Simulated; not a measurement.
Reactions of CH6SSeSi (`S[SiH2]C[SeH]`).

Calculated with an electronic-structure code (gas phase, PBE0-D4/def2-TZVP geometries, no zero-point term in ΔE). CBS: MP2 limit from def2 TZ/QZ plus the TZ coupled-cluster correction, frozen cores. This one scheme is used for every species. For Ga, Se outer-core shells are correlated without core-valence functions, which leaves a few kJ/mol of doubt a bond. Scalar relativity is left out up to krypton. Each species was taken in one conformer, which may not be the lowest. Close contacts that the SMILES don't draw, and that count in the energies: S···Ga 2.84 Å in `[CH3][GaH][SiH2]S`.

Order these by ΔE at CCSD(T)/CBS, lowest first. (Estimate.)
A. `S[SiH2]C[SeH]` + `OCS` → `OCS[SiH2]S` + `C[SeH]`
B. `S[SiH2]C[SeH]` + NH₃ → `N[SiH2]S` + `C[SeH]`
C. `S[SiH2]C[SeH]` + `OCS` → `SCO[SiH2]S` + `C[SeH]`
D. `S[SiH2]C[SeH]` + `[CH3][GaH2]` → `[CH3][GaH][SiH2]S` + `C[SeH]`
E. `S[SiH2]C[SeH]` + `CNC` → `CN(C)[SiH2]S` + `C[SeH]`
F. `S[SiH2]C[SeH]` + CH₃NH₂ → `CNC[SeH]` + `[SiH3]S`

C (-107.2 kJ/mol), A (-75.1 kJ/mol), E (-60.8 kJ/mol), B (-50.5 kJ/mol), D (-16.6 kJ/mol), F (+66.2 kJ/mol).

Largest T1 diagnostic: 0.013, for `[CH3][GaH][SiH2]S`.

Wall-clock times of runs on species here (4 to 14 atoms): PBE0-D4/def2-TZVP relaxation (14 runs), 2.4 s to 2.9 min each on 2 to 4 threads; PBE0-D4/def2-TZVP vibrational analysis (8 runs), 7.5 to 75 s each on 2 threads. They ran on various AMD EPYC, Arm Neoverse and Intel Xeon processors (where recorded). Some hosts were shared with other jobs. The program was a development build.
